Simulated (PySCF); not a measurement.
cadmium atom (Cd), singlet (core potentials on Cd).

Input for PySCF:
```python
from pyscf import gto, scf

mol = gto.Mole()
mol.atom = '''
    Cd    0.00000000    0.00000000    0.00000000
'''
mol.basis = 'def2-svp'
mol.ecp = {'Cd': 'def2-svp'}
mol.verbose = 4
mol.build()

mf = scf.RHF(mol)
mf.kernel()
```

Question: Give the number of basis functions at the level PySCF with HF/def2-SVP.

Answer: 31

Question: Estimate the HOMO energy that HF/def2-SVP returns for this input.

Answer: -7.64 eV

Question: Give the total energy at the level HF/def2-SVP.

Answer: -166.8466 Eh
